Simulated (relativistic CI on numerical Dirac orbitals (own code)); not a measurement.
## Energy levels of Rn74+

Computed by Dirac-Coulomb-Breit CI, KLI orbitals optimised for each configuration, QED by a radiative potential, unscaled Slater integrals (own radial code, finite nucleus).

CI space (outside the closed core [Ne]): 3s2, 3s.3p, 3p2, 3s.3d, 3d2, 3p.3d, 3p.4s, 3d.4s, 3s.4s, 3s.4p, 3s.4d, 3s.4f, 3s.5s, 3s.5p, 3s.5d, 4s2, 3s.5f, 3s.5g, 3s.6s, 3s.6p, 3s.6d. Levels of other configurations are missing.

| No. | Configuration | Term | J | E (eV) | % | Next component (%) | jj configuration (%) |
| --- | --- | --- | --- | --- | --- | --- | --- |
| 1 | 3s2 | 1S | 0 | 0.00 | 99 |  | closed (99) |
| 2 | 3s.3p | 3P° | 0 | 179.34 | 100 |  | 3s 3p1/2 (100) |
| 3 | 3s.3p | 3P° | 1 | 199.35 | 70 | 30 1P° | 3s 3p1/2 (100) |
| 4 | 3p2 | 3P | 0 | 426.44 | 68 | 32 1S | 3p1/2^2 (99) |
| 5 | 3s.3p | 3P° | 2 | 941.89 | 100 |  | 3s 3p3/2 (100) |
| 6 | 3s.3p | 1P° | 1 | 987.37 | 70 | 30 3P° | 3s 3p3/2 (99) |
| 7 | 3p2 | 1D | 2 | 1166.00 | 51 | 25 3P | 3p1/2 3p3/2 (76) |
| 8 | 3p2 | 3P | 1 | 1171.04 | 100 |  | 3p1/2 3p3/2 (100) |
| 9 | 3s.3d | 3D | 1 | 1200.42 | 100 |  | 3s 3d3/2 (100) |
| 10 | 3s.3d | 3D | 2 | 1220.95 | 59 | 19 1D | 3s 3d3/2 (76) |
| 11 | 3s.3d | 3D | 3 | 1366.71 | 100 |  | 3s 3d5/2 (100) |
| 12 | 3s.3d | 1D | 2 | 1387.36 | 67 | 31 3D | 3s 3d5/2 (97) |
| 13 | 3p.3d | 3F° | 2 | 1392.69 | 75 | 20 1D° | 3p1/2 3d3/2 (100) |
| 14 | 3p.3d | 3D° | 1 | 1437.00 | 52 | 31 1P° | 3p1/2 3d3/2 (100) |
| 15 | 3p.3d | 3P° | 2 | 1583.20 | 48 | 35 3D° | 3p1/2 3d5/2 (100) |
| 16 | 3p.3d | 3F° | 3 | 1587.64 | 49 | 29 1F° | 3p1/2 3d5/2 (100) |
| 17 | 3p2 | 3P | 2 | 1941.61 | 65 | 35 1D | 3p3/2^2 (100) |
| 18 | 3p2 | 1S | 0 | 1965.63 | 68 | 32 3P | 3p3/2^2 (99) |
| 19 | 3p.3d | 3D° | 2 | 2172.52 | 52 | 23 1D° | 3p3/2 3d3/2 (100) |
| 20 | 3p.3d | 3F° | 3 | 2184.53 | 50 | 37 1F° | 3p3/2 3d3/2 (99) |
| 21 | 3p.3d | 3P° | 0 | 2184.82 | 100 |  | 3p3/2 3d3/2 (100) |
| 22 | 3p.3d | 3P° | 1 | 2185.21 | 57 | 38 3D° | 3p3/2 3d3/2 (100) |
| 23 | 3p.3d | 3F° | 4 | 2324.67 | 100 |  | 3p3/2 3d5/2 (100) |
| 24 | 3p.3d | 3P° | 2 | 2338.74 | 45 | 43 1D° | 3p3/2 3d5/2 (100) |
| 25 | 3p.3d | 3D° | 3 | 2360.53 | 65 | 34 1F° | 3p3/2 3d5/2 (99) |
| 26 | 3p.3d | 1P° | 1 | 2376.49 | 63 | 26 3P° | 3p3/2 3d5/2 (100) |
| 27 | 3d2 | 3F | 2 | 2418.09 | 71 | 25 1D | 3d3/2^2 (100) |
| 28 | 3d2 | 3P | 0 | 2451.50 | 67 | 33 1S | 3d3/2^2 (99) |
| 29 | 3d2 | 3F | 3 | 2579.12 | 100 |  | 3d3/2 3d5/2 (100) |
| 30 | 3d2 | 3P | 2 | 2593.56 | 50 | 27 1D | 3d3/2 3d5/2 (100) |

Energies count from the lowest computed level; ° marks odd parity. Filled j subshells are mostly left out of the jj labels.

The mean weight of the leading LS term, summed over parents, in these 30 levels is 72 %, and that of the leading jj configuration (from the same eigenvectors) 98 %, so jj coupling describes them better and the LS labels are nominal.

At this charge energies of transitions that change n are usually good to better than 1 %, and those within a shell (Δn = 0) to a few per cent.

LS names give the leading component of a level, which can be under half, so a name can repeat, a term be missing and a line seem to break the LS rules.

Time and hardware: the run behind this needed 1.1 s of wall time on one thread (processor not recorded).
